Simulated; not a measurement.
Consider the substitution at a C–C bond: `CC(C)(C)CC(C)(C)C` + `O[SiH](S)Cl` → `CO[SiH](S)Cl` + `CC(C)CC(C)(C)C`.

Isolated molecules relaxed with PBE0-D4/def2-TZVP; ΔE leaves out vibrations. CCSD(T)/CBS is the MP2 limit (def2-TZVPP, def2-QZVPP) plus CCSD(T) − MP2 in def2-TZVPP, frozen cores. DFT in def2-TZVPP. B3LYP here is the variant with VWN-RPA as its local correlation; programs differ in this. HSE06 is defined as in plane-wave codes. One conformer a species, not always the lowest.

`CC(C)(C)CC(C)(C)C`:

Z-matrix (Å, degrees):
```
C
C 1 1.531
H 1 1.094 2 110.8
H 1 1.094 2 111.0 3 119.9
H 1 1.094 2 111.1 3 -120.1
C 2 1.529 1 107.4 3 -56.4
C 2 1.526 1 108.1 3 61.3
C 2 1.544 1 106.1 3 -176.3
H 6 1.094 2 110.1 1 56.3
H 6 1.094 2 110.9 1 -62.7
H 6 1.090 2 112.7 1 176.2
H 7 1.094 2 109.9 1 -54.9
H 7 1.093 2 111.5 1 64.5
H 7 1.092 2 112.1 1 -174.1
C 8 1.544 2 124.3 1 -166.9
H 8 1.098 2 105.8 1 68.7
H 8 1.098 2 107.2 1 -43.1
C 15 1.531 8 106.1 2 -166.9
C 15 1.526 8 113.8 2 -48.2
C 15 1.529 8 111.9 2 76.2
H 18 1.094 15 111.0 8 -56.4
H 18 1.094 15 110.8 8 -176.3
H 18 1.094 15 111.1 8 63.6
H 19 1.094 15 109.9 8 -172.4
H 19 1.093 15 111.5 8 -53.1
H 19 1.092 15 112.1 8 68.4
H 20 1.094 15 110.1 8 172.3
H 20 1.094 15 110.9 8 53.3
H 20 1.090 15 112.7 8 -67.7
```

`O[SiH](S)Cl`:

Cartesian coordinates in Å:
```
O -1.334 -0.172 -1.016
Si 0.089 0.248 -0.347
S 0.834 -1.415 0.750
Cl -0.087 1.846 0.932
H -2.016 -0.526 -0.441
H 0.950 0.672 -1.461
H 1.564 -0.654 1.583
```

`CO[SiH](S)Cl`:

Cartesian coordinates in Å:
```
C -1.554 0.173 -0.297
O -0.346 0.840 0.011
Si 1.132 0.200 -0.215
S 1.395 -1.650 0.794
Cl 2.423 1.627 0.457
H -1.615 -0.793 0.214
H -1.652 0.010 -1.375
H -2.377 0.805 0.038
H 1.414 -0.093 -1.637
H 1.180 -1.118 2.010
```

`CC(C)CC(C)(C)C`:

Z-matrix (Å, degrees):
```
C
C 1 1.523
H 1 1.090 2 112.5
H 1 1.093 2 110.4 3 119.8
H 1 1.095 2 111.0 3 -121.0
C 2 1.530 1 114.8 3 68.4
C 2 1.524 1 109.7 3 -168.8
H 2 1.097 1 107.9 3 -52.1
C 6 1.541 2 120.3 1 -63.1
H 6 1.097 2 106.4 1 175.3
H 6 1.099 2 108.5 1 62.2
H 7 1.095 2 110.7 1 -62.5
H 7 1.093 2 111.5 1 177.7
H 7 1.093 2 111.2 1 57.1
C 9 1.529 6 112.2 2 80.7
C 9 1.526 6 111.2 2 -42.7
C 9 1.529 6 107.2 2 -161.4
H 15 1.094 9 110.7 6 56.0
H 15 1.090 9 112.7 6 -64.8
H 15 1.094 9 110.2 6 175.0
H 16 1.094 9 110.4 6 -174.0
H 16 1.093 9 111.9 6 66.2
H 16 1.094 9 111.2 6 -54.5
H 17 1.094 9 111.0 6 -177.1
H 17 1.094 9 110.9 6 -57.3
H 17 1.094 9 111.1 6 62.7
```

```tsv
level	ΔE (kcal/mol)	difference from CCSD(T)/CBS
LDA (SPW92)	13.6	0.3
PBE-D4	11.5	-1.8
revPBE-D4	12.1	-1.2
r2SCAN-D4	11.9	-1.4
B97M-V	12.0	-1.3
PBE0-D4	11.8	-1.5
B3LYP-D4	10.2	-3.1
r2SCANh-D4	12.0	-1.3
r2SCAN0-D4	12.2	-1.1
HSE06-D4	11.7	-1.6
BHLYP-D4	10.1	-3.2
CAM-B3LYP-D4	10.4	-2.9
ωB97X-V	11.3	-2.0
ωB97M-V	12.4	-0.9
B2PLYP	10.5	-2.8
PBE	10.1	-3.2
revPBE	8.5	-4.8
BLYP	7.3	-6.0
r2SCAN	11.5	-1.8
PBE0	10.7	-2.6
B3LYP	8.2	-5.1
r2SCANh	11.6	-1.7
r2SCAN0	11.7	-1.6
HSE06	10.6	-2.7
BHLYP	8.7	-4.6
CAM-B3LYP	9.2	-4.1
LC-ωPBE	10.9	-2.4
HF/def2-SVP	4.9	-8.4
MP2/def2-SVP	12.5	-0.8
CCSD/def2-SVP	10.1	-3.2
CCSD(T)/def2-SVP	10.7	-2.6
HF/def2-TZVPP	6.6	-6.7
MP2/def2-TZVPP	14.8	1.5
SCS-MP2/def2-TZVPP	12.7	-0.6
CCSD(T)/def2-TZVPP	13.0	-0.3
HF/def2-QZVPP	6.5	-6.8
MP2/def2-QZVPP	15.0	1.7
HF/CBS(def2)	6.5	-6.8
MP2/CBS(def2)	15.1	1.8
CCSD/CBS(def2)	12.6	-0.7
CCSD(T)/CBS	13.3	0
```

Largest T1 diagnostic among the species: 0.011.

Leaving LDA and LC-ωPBE aside and taking each functional with its dispersion term where it has one, the values, not all of them listed here, spread over 2.7 kcal/mol, from BLYP-D4 to PBE-QIDH. LDA lies +3.5 kcal/mol from PBE without D4. At CCSD(T), def2-SVP lies −2.6 kcal/mol from the extrapolated value and def2-TZVPP −0.3 kcal/mol. The D4 term adds +2.0 kcal/mol with B3LYP and +1.1 kcal/mol with PBE0; it sums over pairs of atoms, weighted by their polarisabilities, and B3LYP, whose exchange is more repulsive, gets the larger term.

CCSD(T)/CBS has its own doubt, a few kJ/mol and more with outer-core shells, so smaller differences from it don't rank the levels.

Wall times of runs on species here (7 to 29 atoms): CCSD(T)/def2-SVP single point (4 runs), 2.3 to 8 s each on 2 to 6 threads, plus one NVIDIA H100 GPU for 2 of the runs; BHLYP-D4/def2-TZVPP single point (4 runs), 3.6 to 9 s each on 2 to 6 threads, plus one NVIDIA H100 GPU for 2 of the runs; LC-wPBE/def2-TZVPP single point (3 runs), 3.2 to 5.5 s each on 2 to 4 threads, plus one NVIDIA H100 GPU for one of the runs; B3LYP-D4/def2-TZVPP single point (4 runs), 3 to 13 s each on 2 to 6 threads, plus one NVIDIA H100 GPU for 2 of the runs; wB97M-V/def2-TZVPP single point (4 runs), 5.5 to 22 s each on 2 to 6 threads, plus one NVIDIA H100 GPU for 2 of the runs; PBE0-D4/def2-TZVP vibrational analysis (2 runs), 1.8 to 2.1 min each on 2 threads, plus one NVIDIA H100 GPU for one of the runs. They ran on AMD EPYC 7R13 or Arm Neoverse V1 (where recorded). Some hosts and some GPUs were shared with other jobs. The program was a development build.
